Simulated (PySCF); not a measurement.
## Successive ionisation energies of thorium

Calculated with PySCF 2.14, two-component X2C-1e (Gaussian nucleus, no Breit or QED terms), each ion in its own even-tempered basis; GMP2 freezes the deep shells of the larger ions and drops the highest virtual spinors; eV.

| ion | configuration | GHF (spin-free) | GHF (screened spin-orbit) | GMP2 (screened spin-orbit) | NIST | kind |
| --- | --- | --- | --- | --- | --- | --- |
| Th⁶⁸⁺ | [Ar] 3d4 | 8088.7 | 8185.9 | 8186.8 | 8180 ± 50 | theoretical |
| Th⁶⁹⁺ | [Ar] 3d3 | 8265.5 | 8359.8 | 8360.7 | 8350 ± 50 | theoretical |
| Th⁷⁰⁺ | [Ar] 3d2 | 8443.7 | 8550.8 | 8550.6 | 8550 ± 60 | theoretical |
| Th⁷¹⁺ | [Ar] 3d1 | 8612.3 | 8727.7 | 8727.3 | 8720 ± 60 | theoretical |
| Th⁷²⁺ | [Ar] | 9473.7 | 9223.9 | 9225.2 | 9220 ± 70 | theoretical |
| Th⁷³⁺ | [Ne] 3s2 3p5 | 9624.7 | 9377.1 | 9378.3 | 9370 ± 90 | theoretical |
| Th⁷⁴⁺ | [Ne] 3s2 3p4 | 9776.5 | 9544.5 | 9545.2 | 9540 ± 90 | theoretical |
| Th⁷⁵⁺ | [Ne] 3s2 3p3 | 9979.8 | 9699.8 | 9700.6 | 9690 ± 100 | theoretical |
| Th⁷⁶⁺ | [Ne] 3s2 3p2 | 10133.5 | 10801.5 | 10803.3 | 10790 ± 110 | theoretical |
| Th⁷⁷⁺ | [Ne] 3s2 3p1 | 10288.7 | 10986.6 | 10986.4 | 10970 ± 120 | theoretical |
| Th⁷⁸⁺ | [Ne] 3s2 | 11356.2 | 11353.9 | 11357.9 | 11340 ± 120 | theoretical |
| Th⁷⁹⁺ | [Ne] 3s1 | 11529.7 | 11527.4 | 11528.3 | 11510 ± 140 | theoretical |
